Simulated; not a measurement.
All-electron atom: Fm XVIII in [Hg] 5f3. All-electron calculation, Dirac Kohn-Sham, PBE, spin-unpolarised, spherical densities, finite nucleus; open shells fill j = l - 1/2 first; Fermi nuclear charge, rms radius 5.89 fm (estimated from 0.836 A^(1/3) + 0.57 fm). Program: a radial shooting solver on a logarithmic mesh with Libxc functionals.

Radial electron density D(r) = 4 pi r^2 rho(r):

```
   r/bohr * D(r) (the largest magnitude, 197, reaches the edge; | marks zero)
  0.00116 |           *
  0.00134 |             *
 0.001535 |                *
 0.001773 |                  *
 0.002031 |                     *
 0.002346 |                        *
 0.002688 |                           *
 0.003104 |                               *
 0.003556 |                                  *
 0.004107 |                                     *
 0.004705 |                                        *
 0.005434 |                                          *
 0.006225 |                                            *
  0.00719 |                                             *
 0.008237 |                                            *
 0.009513 |                                           *
   0.0109 |                                          *
  0.01259 |                                        *
  0.01442 |                                       *
  0.01665 |                                      *
  0.01908 |                                        *
  0.02204 |                                          *
  0.02525 |                                              *
  0.02916 |                                                  *
   0.0334 |                                                     *
  0.03858 |                                                      *
   0.0442 |                                                    *
  0.05104 |                                                *
  0.05848 |                                             *
  0.06753 |                                            *
  0.07737 |                                              *
  0.08936 |                                                   *
   0.1024 |                                                     *
   0.1182 |                                                   *
   0.1355 |                                             *
   0.1564 |                                      *
   0.1792 |                                  *
    0.207 |                                    *
   0.2371 |                                       *
   0.2739 |                                       *
   0.3138 |                                 *
   0.3624 |                        *
   0.4151 |                 *
   0.4794 |              *
   0.5493 |             *
   0.6344 |            *
   0.7268 |          *
   0.8394 |       *
   0.9616 |    *
    1.111 |  *
    1.272 |*
    1.469 *
    1.684 *
    1.944 *
    2.228 *
    2.572 *
```

D(r) has 4 maxima, at r = 0.00742, 0.0371, 0.105, 0.255 bohr, and minima at 0.0160, 0.0654, 0.184 bohr, inside which lie 2.12, 10.80, 30.23 electrons.

Time and hardware: the run behind this took 0.2 s (wall time) on one thread (processor not recorded).
